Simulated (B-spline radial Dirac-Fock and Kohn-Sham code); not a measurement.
Method: Dirac-Fock (average of configuration) total-energy differences with a finite nucleus, the Breit interaction including its frequency dependence, and self-energy and vacuum-polarisation corrections. Computed with a radial atomic solver. Electron correlation is not included.

Q: Identify the element and charge state from the binding energies below (tabulated ground configuration; the least bound level is included).

| level | binding energy (eV) |
| --- | --- |
| 2p1/2 | 29211.8 |
| 3s | 8628.1 |
| 3d5/2 | 5688.4 |
| 4d3/2 | 2055.9 |
| 5p1/2 | 1239.7 |
| 5p3/2 | 1107.9 |
| 5d | 957.3 |

A: No³¹⁺: Z = 102 with 71 electrons, [Xe] 4f14 5d3.

Q: Identify the element and charge state from the binding energies below (tabulated ground configuration; the least bound level is included).

```csv
level,binding energy (eV)
2p3/2,7136.1
3p3/2,1642.7
4s,526.5
4p3/2,421.6
4d3/2,296.8
4f,150.4
5p,149.3
```

A: Eu⁹⁺: Z = 63 with 54 electrons, [Kr] 4d10 4f5 5s2 5p1.

Q: Identify the element and charge state from the binding energies below (tabulated ground configuration; the least bound level is included).

| level | binding energy (eV) |
| --- | --- |
| K | 5650.2 |
| L1 | 1105.2 |
| L2,3 | 1036.7 |

A: Ti¹⁵⁺: Z = 22 with 7 electrons, [He] 2s2 2p3. The hydrogen-like estimate √(E/Ry) = 20.4 for the K level lies 1.6 below Z; the outermost level, at 1036.7 eV, fixes the charge.

Q: An atom or ion in its tabulated ground configuration has these computed binding energies (the last is its least bound level). Which is it?

```
level  binding energy (eV)
    K              24939.3
   L1               4185.2
   L2               3909.0
   L3               3751.2
   M1               1203.5
   M2               1094.0
 M4,5                875.0
```

A: Pd¹⁹⁺: Z = 46 with 27 electrons, [Ar] 3d9. The hydrogen-like estimate √(E/Ry) = 42.8 for the K level lies 3.2 below Z (screening lowers it, relativity raises it); the outermost level, at 875.0 eV, fixes the charge.

Q: An atom or ion in its tabulated ground configuration has these computed binding energies (the last is its least bound level). Which is it?

```
level  binding energy (eV)
   1s              20680.4
   2s               3540.4
2p3/2               3192.2
   3s               1084.7
3p1/2                990.3
3p3/2                969.6
   3d                824.5
```

A: Mo¹⁹⁺: Z = 42 with 23 electrons, [Ar] 3d5. The hydrogen-like estimate √(E/Ry) = 39.0 for the K level lies 3.0 below Z (screening lowers it, relativity raises it); the outermost level, at 824.5 eV, fixes the charge.
